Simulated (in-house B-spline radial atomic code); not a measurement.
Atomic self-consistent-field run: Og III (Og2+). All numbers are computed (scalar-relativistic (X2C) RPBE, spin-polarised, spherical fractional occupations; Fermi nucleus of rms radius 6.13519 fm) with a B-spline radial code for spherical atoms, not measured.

Command:
```bash
python run_scf.py task.json out
```
Settings (nuclear radius in fm, mass in u):
```
Z                118
configuration    [Rn] 5f14 6d10 7s2 7p4
hamiltonian      x2c
method           rpbe,pbe
spin_polarised   True
nucleus          fermi
rms_radius       6.13519
atomic_mass      295.21618
speed_of_light   137.035999084
```

Output (hartree, bohr):
```
 radial grid: 80 intervals, B-splines of order 8, outer radius 60 bohr

 iter        energy (Eh)    residual
    1      -54318.325297    4.04e+00
    2      -54329.923232    4.41e-01
    3      -54331.288003    1.74e-01
    4      -54331.400988    6.94e-02
    5      -54331.410410    1.58e-02
    6      -54331.412067    2.55e-03
    7      -54331.412164    2.32e-04
    8      -54331.412165    8.57e-05
    9      -54331.412165    5.00e-06
   10      -54331.412165    5.07e-07

 total energy                    -54331.41216
 kinetic                           82881.7982
 electron-nucleus                -155391.9690
 Hartree                           18988.1289
 exchange-correlation               -809.3704

 orbital      occ     eigenvalue          <r>       <r^2>       <1/r>       r_max
 1s up      1.000     -8125.0877    0.0077225 9.32852e-05     279.486    0.003336
 1s down    1.000     -8125.0864   0.00772249 9.32852e-05     279.486    0.003336
 2s up      1.000     -1699.6356    0.0357236  0.00159256     71.4677     0.03038
 2s down    1.000     -1699.6350    0.0357236  0.00159256     71.4677     0.03038
 2p up      3.000     -1249.6776    0.0373629  0.00174376     35.7521     0.02818
 2p down    3.000     -1249.6767     0.037363  0.00174376     35.7521     0.02818
 3s up      1.000      -462.5151    0.0966289   0.0108815     23.2458     0.09016
 3s down    1.000      -462.5144     0.096629   0.0108815     23.2457     0.09016
 3p up      3.000      -343.2029     0.107054   0.0134554     14.0649     0.09928
 3p down    3.000      -343.2022     0.107054   0.0134554     14.0649     0.09928
 3d up      5.000      -268.7973     0.101319   0.0119986     11.8306     0.08369
 3d down    5.000      -268.7967     0.101319   0.0119986     11.8306     0.08369
 4s up      1.000      -136.7256     0.207798   0.0490364      9.3939      0.2008
 4s down    1.000      -136.7247     0.207798   0.0490363     9.39388      0.2008
 4p up      3.000       -98.0324     0.235631   0.0633015     6.35869      0.2271
 4p down    3.000       -98.0315      0.23563   0.0633011      6.3587      0.2271
 4d up      5.000       -70.3159     0.246836   0.0701039     5.42637      0.2329
 4d down    5.000       -70.3149     0.246835   0.0701032      5.4264      0.2329
 5s up      1.000       -38.2900     0.407629    0.186188       4.207      0.3979
 5s down    1.000       -38.2882     0.407631    0.186189     4.20695      0.3979
 5p up      3.000       -25.1508     0.473692    0.252035     3.04025      0.4585
 5p down    3.000       -25.1492     0.473683    0.252023     3.04026      0.4585
 4f up      7.000       -47.3993      0.23339   0.0626192     5.00202      0.1952
 4f down    7.000       -47.3983     0.233389   0.0626184     5.00204      0.1952
 5d up      5.000       -14.9694     0.536041    0.325181      2.5308      0.5076
 5d down    5.000       -14.9675     0.536008     0.32514     2.53094      0.5076
 6s up      1.000        -8.7256     0.805456    0.721879     1.87631      0.7702
 6s down    1.000        -8.7214     0.805537    0.722017     1.87614      0.7702
 6p up      3.000        -4.8722     0.991016     1.09565     1.36345      0.9274
 6p down    3.000        -4.8688     0.990584     1.09431     1.36364      0.9277
 5f up      7.000        -6.3122     0.612411    0.432288     2.11212      0.5468
 5f down    7.000        -6.3096     0.612364    0.432224      2.1123      0.5468
 6d up      5.000        -1.9749      1.30135     1.91416     1.00067       1.151
 6d down    5.000        -1.9638        1.293     1.88702     1.00646       1.149
 7s up      1.000        -1.6619       1.7767      3.5123    0.757806       1.621
 7s down    1.000        -1.6245      1.76074     3.45251    0.767749       1.609
 7p up      3.000        -0.8761      2.41563     6.51702    0.523375       2.158
 7p down    1.000        -0.8210      2.43341     6.64159    0.522042       2.144
```


One-electron X2C: radii and densities carry no picture-change correction, so inner-shell <1/r> comes out high (for 1s by about 2 % at Z = 33, 5 % at 54, 10 % at 75, 30 % at 118) and <r> low.

Cost: the run behind this needed 0.37 s on one thread (processor not recorded).
